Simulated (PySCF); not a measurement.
H₄As₂BF (SMILES FB([AsH2])[AsH2]), singlet, geometry from GFN2-xTB; PySCF with CASSCF(10,9)/STO-3G.

A correct input:

Input for PySCF:
```python
from pyscf import gto, scf, mcscf
import numpy

mol = gto.Mole()
mol.atom = '''
    B     0.583766   -0.238943   -0.098238
    As   -0.678774   -1.319623    1.051637
    H    -0.500537   -2.569444    0.235034
    H    -1.876084   -0.926716    0.222934
    As    0.150941    1.535672   -0.962812
    H     1.356191    2.219213   -0.379025
    H    -0.689913    1.977013    0.208878
    F     1.801113   -0.737220   -0.303096
'''
mol.basis = 'sto-3g'
mol.charge = 0
mol.spin = 0
mol.verbose = 4
mol.build()

mf = scf.RHF(mol)
mf.kernel()
mc = mcscf.CASSCF(mf, 9, 10)
mc.fix_spin_(ss=0.0)
mc.kernel()
occ = numpy.linalg.eigvalsh(mc.fcisolver.make_rdm1(mc.ci, mc.ncas, mc.nelecas))[::-1]
ss = mc.fcisolver.spin_square(mc.ci, mc.ncas, mc.nelecas)[0]
print('natural occupations', occ.round(4), ' <S^2>', round(ss, 4))
```

It converges to -4543.43909 Eh.

Edit:
```diff
 mf.kernel()
-mc = mcscf.CASSCF(mf, 9, 10)
+mc = mcscf.CASSCF(mf, 9, 11)
 mc.fix_spin_(ss=0.0)
```

Question: What happens when this is run?

Answer: The active electrons leave an odd number for the core. The run stops with an error: `AssertionError`.

Edit:
```diff
 mc.fix_spin_(ss=0.0)
+mc.max_cycle_macro = 1
 mc.kernel()
```

Question: What happens when this is run?

Answer: max_cycle_macro is too small. The run doesn't converge: `1-step CASSCF not converged,   1 macro ( 21 JK   4 micro) steps`.
